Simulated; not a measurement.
The numbers below are computed, except where a source is named.
Species: Os+. Configuration: [Kr] 4d10 4f14 5s2 5p5 5d7 6s1 (not the ground configuration). Code: a radial shooting solver on a logarithmic mesh with Libxc functionals. Model: scalar-relativistic Kohn-Sham, exchange-only LDA, spin-polarised, spherical densities, finite nucleus; open shells are filled with parallel spins first (spin-orbit coupling, left out, can overturn this in heavy ions); Fermi nuclear charge, rms radius 5.4126 fm.

X-ray form factor f0, the Fourier transform of the density (f0(0) = 75):

sin(theta)/lambda (1/angstrom),f0 (electrons)
0.05,74.042
0.1,71.476
0.15,67.978
0.2,64.165
0.25,60.402
0.3,56.842
0.4,50.459
0.5,45.000
0.6,40.307
0.8,32.633
1,26.707
1.25,21.399
1.5,17.985
2,14.171

Time and hardware: the run behind this needed 0.34 s of wall time on one thread (processor not recorded).
